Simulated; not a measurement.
Reactions of `[CH3][AlH][OH]`.

Calculated with an electronic-structure code (gas phase, PBE0-D4/def2-TZVP geometries, no zero-point term in ΔE). CBS: MP2 limit from def2 TZ/QZ plus the TZ coupled-cluster correction, frozen cores. This one scheme is used for every species. Elements past krypton have def2 core potentials. For Cd outer-core shells are correlated without core-valence functions, which leaves a few kJ/mol of doubt a bond. Each species was taken in one conformer, which may not be the lowest.

Problem. Order these by ΔE at CCSD(T)/CBS, lowest first. (Best estimate.)
A. `[CH3][AlH][OH]` + `[SiH3]S` → `[CH3][AlH][SiH2]S` + H₂O
B. `[CH3][AlH][OH]` + H₂S → `[OH][AlH][SH]` + CH₄
C. `[CH3][AlH][OH]` + CH₃NH₂ → `C[NH][AlH][OH]` + CH₄
D. `[CH3][AlH][OH]` + `[SiH3]N[SiH3]` → `[CH3][AlH][N]([SiH3])[SiH3]` + H₂O
E. `[CH3][AlH][OH]` + `[NH2][Cd][OH]` → `C[O][Cd][NH2]` + `[OH][AlH2]`
F. `[CH3][AlH][OH]` + `C[SiH3]` → `[CH3][AlH][SiH2]C` + H₂O
G. `[CH3][AlH][OH]` + `CCCCN` → `CCCCNC` + `[OH][AlH2]`
H. `[CH3][AlH][OH]` + `CC` → `C[CH2][AlH][CH3]` + H₂O

Solution. B (-120.0 kJ/mol), C (-95.2 kJ/mol), D (+29.8 kJ/mol), G (+73.6 kJ/mol), E (+115.1 kJ/mol), A (+137.3 kJ/mol), F (+145.9 kJ/mol), H (+158.8 kJ/mol).

Largest T1 diagnostic: 0.016, for `C[O][Cd][NH2]`.

Wall times of runs on species here: PBE0-D4/def2-TZVP vibrational analysis (16 runs), 0.8 s to 2.8 min each. They ran on 2 to 4 threads of various AMD EPYC, Arm Neoverse and Intel Xeon processors (where recorded). Some shared hosts; development build.
